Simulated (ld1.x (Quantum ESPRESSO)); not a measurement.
**fermium (Fm): excitation energies, all-electron against TM**

```json
{"Element": "fermium (Fm)", "Generator": "ld1.x (Quantum ESPRESSO) 7.5", "Type": "norm-conserving Troullier–Martins (Kleinman–Bylander form)", "Functional": "PBE", "Relativity": "scalar-relativistic", "Frozen core": "[Rn]", "Valence charge": "14", "Reference configuration": "5f12 6d0 7s1 7p0 (charge +1)", "Partial waves": "7s (bound): rc 2.60 bohr; 6d (bound, empty): rc 3.35 bohr; 5f (bound): rc 0.90 bohr; 7p (bound, empty): rc 4.20 bohr", "Local potential": "the p channel", "Core correction": "Bessel-smoothed model core, default radius (core density twice the valence density)"}
```

Energies are relative to the spin-unpolarised reference configuration 5f12 6d0 7s1 7p0; without spin polarisation the order of configurations can differ from experiment. Not all tests gave a result: 1 of 7 tests not solved or not reliable. Left out of the table: 5f10 6d0 7s0 7p0 (solver errors, printed error -6.5 eV).

| valence configuration | charge | ΔE all-electron (eV) | error AE − PS (meV) |
| --- | --- | --- | --- |
| 5f12 6d0 7s2 7p0 | 0 | -6.735 | -4.4 |
| 5f12 6d0 7s0 7p0 | +2 | 12.632 | -41 |
| 5f11 6d0 7s0 7p0 | +3 | 39.800 | -1663 |
| 5f11 6d1 7s1 7p0 | +1 | 7.248 | -918 |

(1) What are ΔE and the potential's error for 5f11 6d1 7s2 7p0?

(2) What are ΔE and the potential's error for 5f12 6d0 7s1 7p1?

Answers

(1) ΔE = -0.356 eV all-electron; the error (AE − PS) is -919 meV.

(2) ΔE = -3.343 eV all-electron; the error (AE − PS) is +2.7 meV.

These tests converged, but a pseudo level misses the all-electron one widely, so the file describes the atom poorly there or has found another state: 5f11 6d0 7s0 7p0: 5f by 3.3 eV (a node warning on the way); 5f11 6d1 7s2 7p0: 5f by 2.1 eV; 5f11 6d1 7s1 7p0: 5f by 2.2 eV.

Time and hardware: the run behind this took 6.2 s of wall time on one thread (processor not recorded).
